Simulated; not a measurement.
All-electron atom: Db I in [Rn] 5f14 6d4.5 7s0.5 (fractional occupations, a model configuration).

Method: Dirac Kohn-Sham, PBE, spin-unpolarised, spherical densities, point nucleus; open shells are shared between the two j in proportion to 2j + 1; computed with a radial shooting solver on a logarithmic mesh with Libxc functionals.

Energy parts (eV):
| part | energy |
|---|---|
| total | -1082817.13 |
| kinetic | 1466864.82 |
| electron-nucleus | -2927076.02 |
| Hartree | 394226.08 |
| exchange-correlation | -16832.00 |

Orbitals (lengths in bohr, moments of r in powers of bohr; <r^-3> diverges for s and p1/2; r(max) is where P^2 peaks; r(90%) holds 90 % of the orbital's charge):
orbital  occ.  eigenvalue (eV)       <r^4>  <r^-3>    r(max)  r(90%)
1s1/2       2        -161813.7   9.201e-08       -  0.006165  0.0208
2s1/2       2        -31879.89  0.00001157       -   0.03895  0.0727
2p1/2       2        -30831.43   6.329e-06       -   0.02651  0.0621
2p3/2       4        -23237.88  0.00001576   57760   0.03735  0.0784
3s1/2       2        -8371.438   0.0004138       -    0.1112   0.177
3p1/2       2        -7902.356   0.0003427       -    0.1021   0.169
3p3/2       4        -6092.800   0.0006628   15210    0.1232   0.199
3d3/2       4        -5405.296   0.0004049    2742   0.09370   0.177
3d5/2       6        -5073.509   0.0004824    1928   0.09904   0.185
4s1/2       2        -2294.002    0.007923       -    0.2464   0.367
4p1/2       2        -2076.287    0.007826       -    0.2416   0.367
4p3/2       4        -1574.394     0.01391    4314    0.2809   0.424
4d3/2       4        -1246.812     0.01356   751.0    0.2672   0.423
4d5/2       6        -1160.943     0.01569   510.8    0.2777   0.438
4f5/2       6        -729.5435     0.01374   135.5    0.2295   0.425
4f7/2       8        -705.0231     0.01471   124.3    0.2340   0.433
5s1/2       2        -548.6859      0.1228       -    0.4965   0.726
5p1/2       2        -456.7351      0.1394       -    0.5049   0.750
5p3/2       4        -321.1228      0.2509    1157    0.5815   0.868
5d3/2       4        -190.5736      0.3637   176.3    0.6090   0.955
5d5/2       6        -170.8893      0.4289   117.2    0.6320   0.995
6s1/2       2         -82.4146       2.736       -     1.022    1.58
6p1/2       2         -53.5092       4.206       -     1.096    1.76
6p3/2       4         -30.9625       9.848   174.8     1.312    2.18
5f5/2       6         -23.6110       1.746   19.26    0.7159    1.39
5f7/2       8         -20.2856       2.029   17.13    0.7310    1.43
7s1/2     0.5          -6.1138       214.9       -     2.668    4.72
6d3/2     1.8          -3.0378       134.5   10.07     1.788    4.08
6d5/2     2.7          -2.0176       244.9   5.580     1.940    4.72

The highest occupied level is 6d5/2 at -2.018 eV. Summed over all electrons, <r^2> = 88.76 bohr^2, which gives a Langevin (diamagnetic) susceptibility term of -70.3 x 10^-6 cm^3/mol. The density falls to 0.001 e/bohr^3 at r = 4.91 bohr.

Run time: the calculation behind this took 0.2 s of wall time on one thread (processor not recorded).
